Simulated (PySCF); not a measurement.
NMR parameters of (MeGaNH)3 ring

(MeGaNH)3 ring, C3H12Ga3N3, point group C1.

Bonds: Ga1-C2, Ga1-N3, Ga1-N9, N3-Ga4, Ga4-C5, Ga4-N6, N6-Ga7, Ga7-C8, Ga7-N9. C2 carries H10, H11, H12; N3 carries H13; C5 carries H14, H15, H16; N6 carries H17; C8 carries H18, H19, H20; N9 carries H21.

GIAO calculations in PySCF 2.14.0 with density-fitted response routines on the PBE0-D3(BJ)/def2-SVP structure: isolated species, non-relativistic, equivalent atoms averaged; basis pcSseg-1 (pcSseg-2 on Ga).

Problem. Give the isotropic shieldings (ppm) with B3LYP, PBE, PBE0.

Solution. 
```tsv
atoms	environment	B3LYP	PBE	PBE0
Ga1/Ga4/Ga7	Ga bonded to C, 2 N	1235	1195	1268
N3/N6/N9	nitrogen bonded to 2 Ga, H	171.3	165.0	183.1
C2/C5/C8	carbon bonded to Ga, 3 H	188.4	188.2	194.0
H13/H17/H21	hydrogen on a nitrogen bonded to 2 Ga	28.91	28.32	28.96
H10/H11/H12/H14/H15/H16/H18/H19/H20	hydrogen on a carbon bonded to Ga	31.39	31.16	31.30
HOMO–LUMO gap (eV)	–	6.29	4.72	6.85
```

Problem. And the chemical shifts, against references computed in the same way?

Solution. 
```
      atoms  nucleus, reference  B3LYP    PBE  PBE0
Ga1/Ga4/Ga7  71Ga, [Ga(H2O)6]3+    564    552   549
   N3/N6/N9            15N, NH3   92.2  100.1  82.6
   C2/C5/C8            13C, TMS   -9.2   -8.2  -9.6
H13/H17/H21             1H, TMS   2.47   2.87  2.31
```

Problem. Which part of the shielding of Ga1/Ga4/Ga7 depends on the functional?

Solution. Diamagnetic: B3LYP 2649, PBE 2649, PBE0 2649 ppm; paramagnetic: B3LYP -1414, PBE -1454, PBE0 -1381 ppm. The diamagnetic part, set mainly by inner electrons, hardly moves; the paramagnetic part goes with low-lying magnetically allowed excitations and carries the spread.

Problem. What couplings does PBE/pcJ-1 (pcSseg-1 on Ga) (without the spin–dipole term) give?

Solution. 1J(C2,H10) = 122.3, 1J(N3,H13) = -66.8, 2J(H10,H11) = -11.8, 3J(N3,H17) = -3.4 Hz (averaged over equivalent pairs; isotopes 13C, 1H, 15N).

Relativistic effects, spin–orbit coupling among them, are left out; they matter for Ga and for the light atoms bonded to it. Experimental scales use liquid or dissolved standards, which lie at an offset from isolated NH3 (liquid NH3: subtract about 20 ppm).

Wall-clock times with 21 atoms in the input: B3LYP/pcSseg-1 Ga:pcSseg-2 NMR shielding, 41 s; PBE/pcJ-1 Ga:pcSseg-1 indirect spin-spin coupling, 44 s; PBE/pcSseg-1 Ga:pcSseg-2 NMR shielding, 47 s; PBE0/pcSseg-1 Ga:pcSseg-2 NMR shielding, 55 s. They ran on 2 threads of AMD EPYC 9R45. This isn't a like-for-like benchmark. The hosts were shared with other jobs.
